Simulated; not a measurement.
Initial-state core-level shifts of the radon ion Rn3+ when its valence configuration changes from [Hg] 6p3. All-electron calculation, scalar-relativistic Kohn-Sham, PBE, spin-polarised, spherical densities, finite nucleus; open shells are filled with parallel spins first (spin-orbit coupling, left out, can overturn this in heavy ions); Fermi nuclear charge, rms radius 5.6915 fm. Program: a radial shooting solver on a logarithmic mesh with Libxc functionals. Shifts are changes of the shell-averaged eigenvalues in eV (positive: less bound); the change of the density at the nucleus, which sets a Mossbauer isomer shift, is in e/bohr^3, on a base of 4.094e+06.

| valence | 2p | 3s | 4s | 5s | density at nucleus |
|---|---|---|---|---|---|
| [Xe] 4f13 5d10 6s2 6p4 | -26.363 | -28.914 | -24.662 | -12.182 | +432.3 |
| [Xe] 4f14 5d8 6s2 6p5 | -16.082 | -15.657 | -15.189 | -13.427 | +246.4 |
| [Xe] 4f14 5d9.5 6s2 6p3.5 | -4.003 | -3.906 | -3.797 | -3.392 | +60.8 |
| [Xe] 4f14 5d10 6s1 6p4 | -1.785 | -1.809 | -1.809 | -1.760 | -618.7 |
| [Xe] 4f14 5d9 6s2 6p4 | -8.018 | -7.817 | -7.595 | -6.761 | +121.9 |
| [Xe] 4f14 5d9 6s1 6p5 | -9.766 | -9.589 | -9.365 | -8.472 | -523.9 |

Time and hardware: 7 timed runs behind this needed 0.28 to 0.29 s of wall time each (median 0.28 s), on one thread (processor not recorded).
